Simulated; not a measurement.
A nudged elastic band was laid between two geometries of CH4F2Si + ClH (10 atoms, charge 0, multiplicity 1).

These are results of RKS PBE0-D4/def2-SVP, not measurements.

```
movable images  : 8
climbing image  : no
spring          : 5.0 eV/Å²
optimiser       : quadratic models (default)
start path      : through a guess of the saddle point
force threshold : 0.05 eV/Å
iteration limit : 60
end points      : relaxed
```

Initial state:

```xyz
10
Properties=species:S:1:pos:R:3
Si -0.822 -0.212 -0.593
C 0.771 -0.977 -0.079
F -1.236 -0.703 -2.075
F -0.610 1.405 -0.719
H -1.982 -0.433 0.301
H 0.099 2.217 0.921
Cl 0.464 2.099 2.156
H 0.665 -2.066 0.046
H 1.549 -0.788 -0.835
H 1.102 -0.543 0.877
```

Final state:

```xyz
10
Properties=species:S:1:pos:R:3
Si -1.781 0.582 -0.382
C 1.723 -0.603 0.306
F -1.658 -1.009 -0.213
F -0.719 1.035 -1.496
H -3.141 0.929 -0.823
H 1.658 0.000 1.223
Cl -1.311 1.473 1.381
H 0.935 -1.367 0.317
H 1.585 0.047 -0.568
H 2.707 -1.088 0.254
```

Q: What changes between the two ends?

A: Bonds broken: Si1–C2, H6–Cl7. Bonds formed: Si1–Cl7, C2–H6. CH4F2Si + ClH becomes CH4 + ClF2HSi.

Q: Give the energies along the band, and the barrier.

A: It converged. The highest image is number 4 of 0 to 9, 1.52 eV above the first end and 2.32 eV above the last; the last end lies 0.80 eV below the first. No image climbed, so the highest image needn't sit at the top of the path. The orbitals stay closed-shell, which can raise the energy where a bond breaks towards radicals; this wasn't checked here.

| image | path coordinate (Å) | energy (eV) | Si1–C2 (Å) | H6–Cl7 (Å) | Si1–Cl7 (Å) |
| --- | --- | --- | --- | --- | --- |
| 0 | 0.00 | 0.00 | 1.84 | 1.29 | 3.81 |
| 1 | 0.87 | 0.08 | 1.84 | 1.29 | 3.61 |
| 2 | 1.74 | 0.24 | 1.85 | 1.28 | 3.56 |
| 3 | 2.61 | 0.47 | 1.88 | 1.29 | 3.19 |
| 4 | 3.48 | 1.52 | 2.00 | 1.42 | 2.58 |
| 5 | 4.35 | 1.12 | 2.46 | 1.99 | 2.20 |
| 6 | 5.22 | 0.00 | 3.02 | 2.21 | 2.07 |
| 7 | 6.10 | -0.65 | 3.49 | 2.51 | 2.04 |
| 8 | 6.97 | -0.79 | 3.74 | 2.99 | 2.03 |
| 9 | 7.84 | -0.80 | 3.76 | 3.32 | 2.03 |

Q: What is the geometry of the highest image?

A: 
```xyz
10
Properties=species:S:1:pos:R:3
Si -0.875 0.216 -0.384
C 0.888 -0.625 0.058
F -1.169 -0.980 -1.432
F -0.535 1.516 -1.278
H -2.211 0.339 0.258
H 0.424 0.492 1.076
Cl -0.232 1.579 1.714
H 0.663 -1.695 0.144
H 1.327 -0.414 -0.930
H 1.720 -0.428 0.774
```

The run took 5.2 min on 2 threads of Intel(R) Xeon(R) Platinum 8259CL CPU @ 2.50GHz (Skylake/Cascade Lake), on a shared host, peak memory 0.27 GiB.
